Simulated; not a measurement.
Values are calculated unless marked as measured or tabulated.
Cf V, configuration [Rn] 5f8. Code: a radial shooting solver on a logarithmic mesh with Libxc functionals. Model: Dirac Kohn-Sham, B86b exchange with PBE correlation, spin-unpolarised, spherical densities, point nucleus; open shells fill j = l - 1/2 first.

Normalised radial functions P(r) = r R(r) (large component), r in bohr:

r            5f7/2
0.0005893   0.0000
0.000915    0.0000
0.001421    0.0000
0.002206    0.0000
0.003425    0.0000
0.005276    0.0000
0.008192    0.0001
0.01272     0.0004
0.01975     0.0021
0.03067     0.0091
0.04723     0.0350
0.07334     0.1154
0.1139      0.2939
0.1768      0.5083
0.2745      0.4429
0.4229     -0.1551
0.6566     -0.8781
1.02       -0.9876
1.583      -0.5898
2.458      -0.1979
3.786      -0.0310

5f7/2: eigenvalue -47.473 eV, 1 radial node at r = 0.388 bohr, <r> = 1.10 bohr, 90 % of the charge inside 1.72 bohr.

The run behind this needed 0.29 s of wall time on one thread (processor not recorded).
